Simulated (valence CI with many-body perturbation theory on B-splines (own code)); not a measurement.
Valence orbitals of Bh³³⁺

Computed by relativistic CI+MBPT: six valence electrons over a frozen Dirac-Fock core [Xe] 4f14, a basis of 7 s, 7 p, 8 d, 6 f, 4 g, 1 h functions for each j, with the one-electron correlation potential Σ1 (screened to all orders), the two-electron term Σ2, the three-electron term Σ3, Breit, model QED; selected single and double excitations, second order for the rest, scaled by the run's own slope (own B-spline code, finite nucleus).

No measured spectrum was set against this ion. As an estimate, large intervals hold to a few tenths of a per cent, small ones and those within an open d or f shell to about a per cent. Not all symmetries were solved, so the list stops early. Among the levels kept, up to 460 cm⁻¹ of a level comes from second order outside the variational space, and about a tenth of that is noise between levels of different J, which matters for small intervals. Only levels of the ground parity were solved; by the run's estimate the other parity begins above the list, which can be wrong where configurations are misplaced.

These are the spectroscopic orbitals of the CI (the correlating ones are not listed), shaped by the core and the other valence electrons. h is the expectation value of the core's Dirac-Fock operator, without the valence repulsion; Σ1 is computed up to l = 3 at one energy for each symmetry, that of its lowest orbital but kept below the first core excitation, so for empty shells it is not the orbital's own correlation shift; Breit and QED include the response of the core.

| Orbital | h (hartree) | Σ1 (cm⁻¹) | Breit (cm⁻¹) | QED (cm⁻¹) | ⟨r⟩ (bohr) |
| --- | --- | --- | --- | --- | --- |
| 6s1/2 | -37.806 | -15371 | 6369 | 4878 | 0.8261 |
| 7s1/2 | -25.039 | -6105 | 3414 | 2628 | 1.251 |
| 8s1/2 | -17.852 | -3217 | 2002 | 1570 | 1.765 |
| 6p1/2 | -35.955 | -15035 | 9481 | 807 | 0.8488 |
| 7p1/2 | -24.016 | -6296 | 5220 | 451 | 1.284 |
| 8p1/2 | -17.224 | -3382 | 3057 | 274 | 1.810 |
| 6p3/2 | -32.873 | -10116 | 3873 | 884 | 0.9364 |
| 7p3/2 | -22.334 | -4684 | 2246 | 516 | 1.385 |
| 8p3/2 | -16.199 | -2632 | 1649 | 321 | 1.928 |
| 5d3/2 | -48.477 | -20924 | 7972 | -887 | 0.5683 |
| 6d3/2 | -30.028 | -9633 | 3599 | -293 | 0.9709 |
| 7d3/2 | -20.705 | -4832 | 2010 | -157 | 1.451 |
| 5d5/2 | -47.304 | -18905 | 4739 | -372 | 0.5853 |
| 6d5/2 | -29.466 | -9518 | 2264 | -81.7 | 0.9913 |
| 7d5/2 | -20.388 | -4817 | 1319 | -40.2 | 1.475 |
| 5f5/2 | -40.111 | -36501 | 1782 | -825 | 0.6155 |
| 6f5/2 | -26.025 | -10526 | 999 | -332 | 1.057 |
| 5f7/2 | -39.802 | -31130 | 319 | -612 | 0.6226 |
| 6f7/2 | -25.865 | -9954 | 305 | -237 | 1.065 |
| 5g7/2 | -32.96 |  | -448 | -425 | 0.6507 |
| 5g9/2 | -32.916 |  | -1044 | -372 | 0.6531 |

Among the shells of the start configuration 5d6, Σ1 is largest in size for 5d3/2, where it is 0.20 % of h.

Lowest root of each symmetry, sizes in configuration state functions:

| J | Parity | Roots | Reference | Variational | Second order | Change by selected CI (cm⁻¹) | Change by second order (cm⁻¹) |
| --- | --- | --- | --- | --- | --- | --- | --- |
| 0 | even | 5 | 9 | 24970 | 748848 | -37743 | -40 |
| 1 | even | 4 | 15 | 34098 | 2142442 | -31573 | -91 |
| 2 | even | 8 | 25 | 33751 | 3913787 | -32164 | -314 |
| 3 | even | 6 | 23 | 31854 | 4151758 | -29559 | -331 |
| 4 | even | 7 | 19 | 32420 | 5112412 | -29796 | -458 |
| 5 | even | 2 | 10 | 30249 | 3222595 | -30442 | -300 |

Run time: the calculation behind this took 42 min on one thread of Intel Xeon at 2.3 GHz. The host was shared, so the time is rough.
